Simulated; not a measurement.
Values are calculated unless marked as measured or tabulated.
Q: Sg V, configuration [Rn] 5f14 7p2 (not the ground configuration). Code: a radial shooting solver on a logarithmic mesh with Libxc functionals. Model: scalar-relativistic Kohn-Sham, PBE, spin-unpolarised, spherical densities, finite nucleus; Fermi nuclear charge, rms radius 5.97 fm (estimated from 0.836 A^(1/3) + 0.57 fm). Some entries of the table are withheld. Estimate them.

orbital,occ.,eigenvalue (hartree),<r> (bohr),r(max) (bohr)
1s,2,-6091.215,0.01087,0.006076
2s,2,-1208.856,0.04558,(1)
2p,6,-942.7049,0.04465,0.03432
3s,2,-320.0112,0.1184,0.1094
3p,6,-248.3401,0.1263,0.1161
3d,10,-199.5312,0.1159,0.09577
4s,2,-89.59199,0.2530,0.2424
4p,6,-66.33551,0.2796,0.2667
4d,10,-47.73356,0.2886,(2)
4f,14,-29.67232,0.2762,0.2283
5s,2,-23.08917,0.5059,0.4875
5p,6,-15.49162,(3),0.5516
5d,10,-8.92234,0.6615,0.6104
6s,2,-5.13216,1.072,(4)
6p,6,-3.23404,1.325,1.206
5f,14,-2.90325,0.8521,0.7027
7p,2,-1.16515,2.947,2.790

A: 
(1) 2s r(max) (bohr): 0.03813
(2) 4d r(max) (bohr): 0.2692
(3) 5p <r> (bohr): 0.5794
(4) 6s r(max) (bohr): 0.9965

The calculation behind this needed 0.2 s of wall time on one thread (processor not recorded).
